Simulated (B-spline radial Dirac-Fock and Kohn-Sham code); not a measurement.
**At⁵⁺ in Watson spheres of different radius**

The computed values come from a B-spline atomic structure program: multi-electron Dirac-Fock with separately optimised hole states, Breit and Lamb-shift corrections added in first order. The ion, [Xe] 4f14 5d10 6s2, sits in a hollow sphere of charge Q = -5, a simple model of the Madelung potential. Inside the sphere an electron's potential energy is raised by the constant 14.40·|Q|/R eV, so binding energies fall by about that much as long as the orbitals stay inside.

```csv
radius (Å),14.40 |Q|/R (eV),1s (eV),2s (eV),2p1/2 (eV),2p3/2 (eV),3s (eV),3p1/2 (eV),3p3/2 (eV),3d3/2 (eV),3d5/2 (eV),4s (eV),4p1/2 (eV),4p3/2 (eV),4d3/2 (eV),4d5/2 (eV),4f5/2 (eV),4f7/2 (eV),5s (eV),5p1/2 (eV),5p3/2 (eV),5d3/2 (eV),5d5/2 (eV),6s (eV)
1.6,45.00,95741.1,17509.1,16798.3,14228.3,4340.8,4022.1,3437.0,2924.4,2803.3,1066.4,926.2,779.0,552.0,524.6,226.4,220.2,218.8,166.7,136.9,59.62,55.65,27.04
3,24.00,95762.0,17530.0,16819.2,14249.2,4361.6,4043.0,3457.9,2945.2,2824.2,1087.3,947.1,799.8,572.9,545.4,247.3,241.0,239.7,187.5,157.7,80.49,76.52,47.84
```

From the smallest to the largest radius 1s moves by +20.8 eV, while the constant potential alone would give +21.0 eV; the difference comes from charge outside the sphere and its screening.
